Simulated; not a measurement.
Basis sets compared for SiH2Me(NHtBu) (C₅H₁₅NSi). The state is a singlet with charge 0. Geometry r2SCAN-D4/def2-SVP. The program on 2 threads of AMD EPYC 7R13 on a shared host and a share (18 GiB) of an NVIDIA H100 80GB HBM3; times are rough, and most runs start from earlier orbitals.

```
atom    x (Å)    y (Å)    z (Å)
 Si1  -0.2833   1.7871   0.4937
  H2  -1.3489   2.2762  -0.4362
  H3  -0.9536   1.6125   1.8310
  C4   1.0701   3.0751   0.6566
  H5   0.6551   4.0361   0.9993
  H6   1.5680   3.2470  -0.3110
  H7   1.8352   2.7648   1.3868
  N8   0.4686   0.3461  -0.1290
  C9  -0.1228  -0.9906  -0.2798
 C10  -1.5968  -0.8402  -0.6658
 C11   0.6284  -1.7265  -1.3960
 C12  -0.0109  -1.7839   1.0331
 H13   1.4742   0.2937   0.0263
 H14  -2.0584  -1.8288  -0.8115
 H15  -2.1679  -0.3224   0.1239
 H16  -1.6995  -0.2645  -1.5988
 H17   0.5538  -1.1663  -2.3407
 H18   0.2238  -2.7397  -1.5507
 H19   1.6976  -1.8275  -1.1433
 H20  -0.5448  -1.2651   1.8455
 H21   1.0456  -1.8855   1.3327
 H22  -0.4336  -2.7977   0.9338
```

Binding counts from free atoms (Si triplet, H doublet, C triplet, N quartet) in the same basis, without a counterpoise term.

| level | functions | energy (Eh) | HOMO (eV) | LUMO (eV) | binding per atom (eV) | wall time |
| --- | --- | --- | --- | --- | --- | --- |
| PBE-D4/def2-SVP | 177 | -543.0655 | -5.04 | 0.41 | 4.01 | 1.5 s |
| PBE0-D4/def2-SVP | 177 | -543.1480 | -6.44 | 1.27 | 3.97 | 1.7 s |

Question: Estimate the rows for PBE-D4/def2-TZVP, PBE0-D4/def2-TZVP.

Answer: 
```
            level  functions  energy (Eh)  HOMO (eV)  LUMO (eV)  binding per atom (eV)  wall time
 PBE-D4/def2-TZVP        313    -543.4497      -5.23      -0.06                   3.98      1.9 s
PBE0-D4/def2-TZVP        313    -543.5237      -6.57       0.75                   3.94      1.9 s
```
